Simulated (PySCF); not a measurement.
PySCF (NMR shieldings with GIAOs, density fitting), isolated neutral molecules in closed-shell states, PBE0-D3(BJ)/def2-SVP geometries kept fixed through all settings. Starting from HF/pcSseg-1, one thing was changed at a time: the functional to BHandHLYP, the functional to OPBE, the functional to LDA, the functional to LC-wPBE.

Changes against HF/pcSseg-1 in 5 molecules:

```json
{"molecule": "BN[Si@H](C)N", "changed to": "BHandHLYP", "HOMO energy (eV)": "+2.11", "mean 1H shielding (ppm)": "-0.31", "mean 13C shielding (ppm)": "-6.4"}
{"molecule": "BN[Si@H](C)N", "changed to": "OPBE", "HOMO energy (eV)": "+4.88", "mean 1H shielding (ppm)": "-0.69", "mean 13C shielding (ppm)": "-4.6"}
{"molecule": "BN[Si@H](C)N", "changed to": "LDA", "HOMO energy (eV)": "+4.74", "mean 1H shielding (ppm)": "-1.23", "mean 13C shielding (ppm)": "-8.9"}
{"molecule": "BN[Si@H](C)N", "changed to": "LC-wPBE", "HOMO energy (eV)": "+0.60", "mean 1H shielding (ppm)": "-0.51", "mean 13C shielding (ppm)": "-1.8"}
{"molecule": "CC[SiH2]B(F)F", "changed to": "BHandHLYP", "HOMO energy (eV)": "+1.93", "mean 1H shielding (ppm)": "-0.29", "mean 13C shielding (ppm)": "-8.2"}
{"molecule": "CC[SiH2]B(F)F", "changed to": "OPBE", "HOMO energy (eV)": "+4.55", "mean 1H shielding (ppm)": "-0.58", "mean 13C shielding (ppm)": "-8.6"}
{"molecule": "CC[SiH2]B(F)F", "changed to": "LDA", "HOMO energy (eV)": "+4.41", "mean 1H shielding (ppm)": "-1.04", "mean 13C shielding (ppm)": "-11.1"}
{"molecule": "CC[SiH2]B(F)F", "changed to": "LC-wPBE", "HOMO energy (eV)": "+0.47", "mean 1H shielding (ppm)": "-0.38", "mean 13C shielding (ppm)": "-1.6"}
{"molecule": "CO[Si](N)(O)O", "changed to": "BHandHLYP", "HOMO energy (eV)": "+2.38", "mean 1H shielding (ppm)": "-0.17", "mean 13C shielding (ppm)": "-10.3"}
{"molecule": "CO[Si](N)(O)O", "changed to": "OPBE", "HOMO energy (eV)": "+5.41", "mean 1H shielding (ppm)": "-0.28", "mean 13C shielding (ppm)": "-10.6"}
{"molecule": "CO[Si](N)(O)O", "changed to": "LDA", "HOMO energy (eV)": "+5.28", "mean 1H shielding (ppm)": "-0.85", "mean 13C shielding (ppm)": "-17.0"}
{"molecule": "CO[Si](N)(O)O", "changed to": "LC-wPBE", "HOMO energy (eV)": "+0.91", "mean 1H shielding (ppm)": "-0.26", "mean 13C shielding (ppm)": "-6.5"}
{"molecule": "C[SiH2]CB(F)F", "changed to": "BHandHLYP", "HOMO energy (eV)": "+1.92", "mean 1H shielding (ppm)": "-0.28", "mean 13C shielding (ppm)": "-7.2"}
{"molecule": "C[SiH2]CB(F)F", "changed to": "OPBE", "HOMO energy (eV)": "+4.57", "mean 1H shielding (ppm)": "-0.60", "mean 13C shielding (ppm)": "-6.4"}
{"molecule": "C[SiH2]CB(F)F", "changed to": "LDA", "HOMO energy (eV)": "+4.47", "mean 1H shielding (ppm)": "-1.09", "mean 13C shielding (ppm)": "-10.7"}
{"molecule": "C[SiH2]CB(F)F", "changed to": "LC-wPBE", "HOMO energy (eV)": "+0.41", "mean 1H shielding (ppm)": "-0.41", "mean 13C shielding (ppm)": "-2.4"}
{"molecule": "C[C@@H]([SiH3])B(F)F", "changed to": "BHandHLYP", "HOMO energy (eV)": "+1.90", "mean 1H shielding (ppm)": "-0.30", "mean 13C shielding (ppm)": "-9.2"}
{"molecule": "C[C@@H]([SiH3])B(F)F", "changed to": "OPBE", "HOMO energy (eV)": "+4.48", "mean 1H shielding (ppm)": "-0.64", "mean 13C shielding (ppm)": "-9.7"}
{"molecule": "C[C@@H]([SiH3])B(F)F", "changed to": "LDA", "HOMO energy (eV)": "+4.36", "mean 1H shielding (ppm)": "-1.14", "mean 13C shielding (ppm)": "-14.2"}
{"molecule": "C[C@@H]([SiH3])B(F)F", "changed to": "LC-wPBE", "HOMO energy (eV)": "+0.42", "mean 1H shielding (ppm)": "-0.43", "mean 13C shielding (ppm)": "-3.4"}
```

For `FB(F)CC[SiH3]` the HF/pcSseg-1 run gave HOMO energy -11.98 eV, mean 1H shielding 29.68 ppm, mean 13C shielding 188.1 ppm. The changed runs lost their labels:

| run | HOMO energy (eV) | mean 1H shielding (ppm) | mean 13C shielding (ppm) |
| --- | --- | --- | --- |
| A | -7.48 | 29.00 | 178.6 |
| B | -7.59 | 28.49 | 174.6 |
| C | -11.56 | 29.24 | 185.1 |
| D | -10.06 | 29.36 | 179.2 |

Problem. Which run belongs to which change?

Solution. A: OPBE; B: LDA; C: LC-wPBE; D: BHandHLYP.

| run | change of HOMO energy (eV), here / mean of the others | change of mean 1H shielding (ppm), here / mean of the others | change of mean 13C shielding (ppm), here / mean of the others | next best match |
| --- | --- | --- | --- | --- |
| A | +4.50 / +4.78 | -0.68 / -0.56 | -9.5 / -8.0 | LDA |
| B | +4.39 / +4.65 | -1.19 / -1.07 | -13.5 / -12.4 | OPBE |
| C | +0.42 / +0.56 | -0.44 / -0.40 | -3.0 / -3.1 | BHandHLYP |
| D | +1.92 / +2.05 | -0.32 / -0.27 | -8.9 / -8.3 | LC-wPBE |

Each run is given to the change whose mean effect on the other molecules lies nearest, every quantity measured in units of its scatter between molecules.

Problem. Would one quantity have been enough? Give each run to the change with the nearest mean effect on that quantity alone.

Solution. mean 1H shielding: 4 of 4 runs rightly; HOMO energy: 3 of 4 runs rightly; mean 13C shielding: 3 of 4 runs rightly.

Only sets that this rule tells apart clearly are shown.

Wall times with 13 to 14 atoms in the input: HF/pcSseg-1 NMR shielding (6 runs), 4.4 to 6.3 s each; BHandHLYP/pcSseg-1 NMR shielding (6 runs), 9.5 to 13 s each; LDA/pcSseg-1 NMR shielding (6 runs), 12 to 16 s each; OPBE/pcSseg-1 NMR shielding (6 runs), 14 to 21 s each; LC-wPBE/pcSseg-1 NMR shielding (6 runs), 18 to 24 s each. They ran on one thread of various AMD EPYC and Arm Neoverse processors. Each time covers all that its run computed. The hosts were shared with other jobs.
